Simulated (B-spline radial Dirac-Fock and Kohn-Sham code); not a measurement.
The M4-N45N45 Auger spectrum of U³⁺

System: uranium as U³⁺, 1s2 2s2 2p6 3s2 3p6 3d10 4s2 4p6 4d10 4f14 5s2 5p6 5d10 5f3 6s2 6p6.

Input file task.json (cfg lists n, l and occupation; rrms is the nuclear radius in fm):

```json
{"items": [{
  "Z": 92,
  "q": 3,
  "cfg": [[1, 0, 2], [2, 0, 2], [2, 1, 6], [3, 0, 2], [3, 1, 6], [3, 2, 10], [4, 0, 2], [4, 1, 6], [4, 2, 10], [4, 3, 14], [5, 0, 2], [5, 1, 6], [5, 2, 10], [5, 3, 3], [6, 0, 2], [6, 1, 6]],
  "A": 238,
  "rrms": 5.8571,
  "do": ["binding", "quiet", "double"]
}]}
```

Run with: `python xray_run.py task.json out`

These are calculated numbers from a radial atomic solver; the model is ΔSCF Dirac-Fock with Breit, self-energy and vacuum polarisation, finite nucleus, configuration average. The two-hole levels come from diagonalising the Coulomb interaction among the jj configurations; intensities are independent-particle Coulomb rates. Kinetic energies are from the vacuum level. Correlation and solid-state effects are left out. Open outer shells are spectators and are not coupled to the holes.

```tsv
kinetic energy (eV)	J	leading jj holes (weight)	leading LS term (weight)	intensity (%)
2080.1	0	N4N4 (0.99)	³P0 (0.51)	8.4
2092.0	2	N4N4 (1.00)	³F2 (0.61)	25.6
2129.6	4	N4N5 (0.99)	¹G4 (0.86)	28.9
2130.4	1	N4N5 (1.00)	³P1 (1.00)	8.9
2132.5	2	N4N5 (1.00)	³P2 (0.51)	13.2
2137.1	3	N4N5 (1.00)	³F3 (1.00)	14.4
2164.6	0	N5N5 (0.99)	¹S0 (0.51)	0.0
2174.3	2	N5N5 (1.00)	¹D2 (0.49)	0.4
2178.5	4	N5N5 (0.99)	³F4 (0.86)	0.1
```

The strongest line, by its leading LS label ¹G4, lies at 2129.6 eV. The mean weight of the leading component is 1.00 in jj and 0.70 in LS coupling, so jj labels describe these levels better.
